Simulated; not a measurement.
Consider the formal exchange of groups at the Si–B bond: `S[SiH2]BCl` + `CS[SiH3]` → `CS[SiH2][SiH2]S` + `BCl`.

Gas-phase electronic energies from the program, PBE0-D4/def2-TZVP geometries. CCSD(T)/CBS is the MP2 limit (def2-TZVPP, def2-QZVPP) plus CCSD(T) − MP2 in def2-TZVPP, frozen cores. This one scheme is used for every species. Functionals use def2-TZVPP. Each species was taken in one conformer, which may not be the lowest.

CCSD(T)/CBS gives -6.1 kcal/mol.

**Question.** Another level gave -5.7 kcal/mol. Which?
A. PBE0-D4/def2-TZVPP
B. ωB97X-V/def2-TZVPP
C. HF/def2-TZVPP
D. B2PLYP/def2-TZVPP

**Answer.** B. ωB97X-V -5.7, PBE0-D4 -7.1, HF/def2-TZVPP -2.1, B2PLYP -4.7 kcal/mol.

Largest T1 diagnostic among the species: 0.013.

The D4 term adds −2.6 kcal/mol with B3LYP and −1.5 kcal/mol with PBE0; it sums over pairs of atoms, weighted by their polarisabilities, and B3LYP, whose exchange is more repulsive, gets the larger term. In def2-TZVPP, CCSD(T) changes the Hartree–Fock value by −3.5 kcal/mol (the triples alone add −0.7 kcal/mol) and MP2 changes it by −4.3 kcal/mol.

B3LYP here is the variant with VWN-RPA as its local correlation; programs differ in this.

CCSD(T)/CBS has its own doubt, a few kJ/mol and more with outer-core shells, so smaller differences from it don't rank the levels.

Wall-clock times of runs on species here (4 to 13 atoms): PBE0-D4/def2-TZVPP single point (4 runs), 0.55 to 10 s each; PBE0-D4/def2-TZVP vibrational analysis (3 runs), 3.1 to 93 s each. They ran on 2 to 4 threads of various AMD EPYC, Arm Neoverse and Intel Xeon processors (where recorded). Some hosts were shared, and the program was a development build.
